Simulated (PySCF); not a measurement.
# Checking a proposed structure

A compound C₆H₁₆N₂Si gives the data below (simulated from a calculation) and was assigned the structure `C=N[Si@H](C(C)C)N(C)C`.

$^{13}$C{$^{1}$H} NMR (computed): δ 144.3 (CH), 61.4 (CH2), 31.8 (CH), 23.7 (CH3, 2C), 18.2 (CH3).

$^{1}$H NMR (400 MHz, computed): δ 6.25 (d, 1H), 4.93 (s, 3H), 3.54 (q, 2H), 2.63 (m, 1H), 1.08 (d, 6H), 1.07 (t, 3H).

Non-relativistic Hamiltonian, gas phase, equivalent nuclei averaged, one computed conformer. GIAO PBE0/pcSseg-1 shieldings; GFN2-xTB geometry; PySCF 2.14.

δ = σ(ref) − σ, references computed at the same level: $^{1}$H, $^{13}$C against TMS.

(1) Compare with the shifts computed for the proposed structure, pairing carbons in order of shift.

(2) Which isomer fits?

Results:

(1) Atoms are numbered as in `[CH2:1]=[N:2][Si@H:3]([CH:4]([CH3:5])[CH3:6])[N:7]([CH3:8])[CH3:9]` (H(Xn): hydrogen on atom n).

| atom | computed for proposal | given list | difference |
| --- | --- | --- | --- |
| C1 | 171.6 | 144.3 | +27.3 |
| C8 | 39.6 | 61.4 | -21.8 |
| C9 | 39.6 | 31.8 | +7.8 |
| C6 | 19.6 | 23.7 | -4.1 |
| C5 | 18.4 | 23.7 | -5.3 |
| C4 | 15.9 | 18.2 | -2.3 |

The rms difference is 14.9 ppm and the largest +27.3 ppm at C1 (C=N carbon). The carbon types in order of shift don't match either: CH2, CH3, CH3, CH3, CH3, CH for the proposal against CH, CH2, CH, CH3, CH3, CH3 in the data. The proposal doesn't fit.

(2) SMILES CCN([SiH3])/N=C\C(C)C.

- Carbon types of the structure: 2 × CH, 1 × CH2, 3 × CH3, leaving 3 H on heteroatoms.
- δC 144.3: C=N carbon.
- δC 61.4: sp3 CH2 bonded to N; pulled downfield by the heteroatom.
- δC 31.8: sp3 CH; a saturated carbon with 3 carbon neighbours and no heteroatom attached.
- δH 3.54: hydrogen on an sp3 CH2 bonded to N; its carbon carries N, which withdraws density.

Other isomers checked: CN([SiH3])N1CCCCC1 (rms 36.3 ppm); CN1CCC[C@H]([SiH3])N1C (rms 42.0 ppm).

The data come from this structure; uniqueness wasn't tested.

Shifts are as computed. Against solution values, carbons near 30 ppm lie about +3 ppm off and those near 130 ppm about +5 ppm. Of 1211 compounds with measured shifts, 218 miss one by over three times the rms of a fit or turn the order of signals round; such compounds aren't used in these exercises. Multiplicities follow the n + 1 count of equivalent neighbours, as no J values were calculated; m marks all less simple cases, F and P coupling included.

Time and hardware: 4 timed runs behind this (PBE0/pcSseg-1 NMR shielding; inputs of 25 atoms) took 32 s to 1.8 min of wall time each, on one thread of AMD EPYC 9B45 or Arm Neoverse V1 (where recorded). Some hosts were shared with other jobs.
